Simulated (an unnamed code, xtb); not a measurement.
One start relaxed at several levels (xtb for GFN2-xTB, else the unnamed code in def2-TZVP with def2 ECPs; no orbitals frozen; the unnamed code runs restricted): [NbH4]+, start shape: trigonal monopyramidal.

```xyz
5

Nb    -0.1244    -0.2638    -0.2777
H      0.4977     1.0550     1.1105
H     -0.2307     1.2173    -1.6372
H     -1.7269    -0.7039     0.8587
H      1.5843    -1.3047    -0.0546
```
Charge +1, spin multiplicity 1.

Bonds are judged by distance (1.2 times the sum of covalent radii, 1.32 for bridging hydrogen, 1.5 where pieces are held stiffly; atoms across a flat four-ring of two O, N, S or halogen bridges, and doubly bridged s-block atoms, are not joined).

```
level     first stationary point  lowering from it (kcal/mol)                                                   final structure  point group  Nb–H bonds (Å)  lowest mode (cm⁻¹)  rough cost (core-s, shared machine)
--------  ----------------------  ---------------------------  ----------------------------------------------------------------  -----------  --------------  ------------------  -----------------------------------
GFN2-xTB                 minimum                          0.0  same bonds, four-coordinate with largest angles of 114° and 114°          C3v  1.763 to 1.862                 501                                    -
HF                       minimum                          0.0                                           same bonds, tetrahedral           Td           1.714                 618                                   20
MP2                      minimum                          0.0                                           same bonds, tetrahedral           Td           1.715                 566                                   30
CCSD(T)                  minimum                          0.0                                           same bonds, tetrahedral           Td           1.726                 547                                  100
```

MP2: Another start of this set ends 2.55 kcal/mol lower at this level (four-coordinate with largest angles of 98° and 98°; that end against this one: sorted bond angles differing by up to 45°; C4v).
CCSD(T): Frozen orbitals beyond the core potentials: 0.
